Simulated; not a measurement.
Lu III, 69 electrons, occupied as [Xe] 4f14 6s1 (the NIST ground configuration). All-electron calculation, scalar-relativistic Kohn-Sham, Wu-Cohen GGA, spin-polarised, spherical densities, point nucleus; open shells are filled with parallel spins first (spin-orbit coupling, left out, can overturn this in heavy ions). Program: a radial shooting solver on a logarithmic mesh with Libxc functionals.

X-ray form factor f0, the Fourier transform of the density (f0(0) = 69):

sin(theta)/lambda (1/angstrom),f0 (electrons)
0.05,68.239
0.1,66.184
0.15,63.315
0.2,60.047
0.25,56.633
0.3,53.227
0.4,46.837
0.5,41.317
0.6,36.662
0.8,29.320
1,23.966
1.25,19.498
1.5,16.728
2,13.216

The calculation behind this needed 0.48 s of wall time on one thread (processor not recorded).
